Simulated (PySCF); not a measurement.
PySCF was given this input:
```python
from pyscf import gto, scf

mol = gto.Mole()
mol.atom = '''
    Cl   -0.00000000   -0.00000000   -1.00842595
    Cl    0.00000000    0.00000000    1.00842595
'''
mol.basis = '6-31g*'
mol.verbose = 4
mol.build()

mf = scf.RHF(mol)
mf.kernel()
```

Q: What does this run give for the total energy, HOMO energy?

A: 
```
Item                  Result
------------  --------------
total energy  -918.909059 Ha
HOMO energy        -12.28 eV
```
